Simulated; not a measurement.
Values are calculated unless marked as measured or tabulated.
All-electron atom: neutral hafnium in [Xe] 4f14 5d2 6s2.

Level of theory: scalar-relativistic Kohn-Sham, TASK exchange with Perdew-Wang LDA correlation, spin-unpolarised, spherical densities, finite nucleus; meta-GGA in the generalised Kohn-Sham scheme; Fermi nuclear charge, rms radius 5.347 fm (a radial shooting solver on a logarithmic mesh with Libxc functionals).

Energy parts (eV):
| part | energy |
|---|---|
| total | -410228.88 |
| kinetic | 449312.20 |
| electron-nucleus | -1012053.81 |
| Hartree | 160825.61 |
| exchange-correlation | -8312.88 |

Orbitals (lengths in bohr, moments of r in powers of bohr; r(max) is where P^2 peaks):
| orbital | occ. | eigenvalue (eV) | r(max) |
|---|---|---|---|
| 1s | 2 | -65359.11 | 0.01191 |
| 2s | 2 | -11210.26 | 0.06809 |
| 2p | 6 | -9843.839 | 0.05568 |
| 3s | 2 | -2564.991 | 0.1922 |
| 3p | 6 | -2155.326 | 0.1898 |
| 3d | 10 | -1668.437 | 0.1547 |
| 4s | 2 | -522.7323 | 0.4380 |
| 4p | 6 | -387.5747 | 0.4588 |
| 4d | 10 | -211.7744 | 0.4716 |
| 5s | 2 | -70.8823 | 1.017 |
| 5p | 6 | -37.9971 | 1.157 |
| 4f | 14 | -17.2414 | 0.4553 |
| 6s | 2 | -5.6011 | 2.991 |
| 5d | 2 | -2.2170 | 1.616 |

The highest occupied level is 5d at -2.217 eV. The density falls to 0.001 e/bohr^3 at r = 5.01 bohr.

Timing: the run behind this took 0.18 s on one thread (processor not recorded).
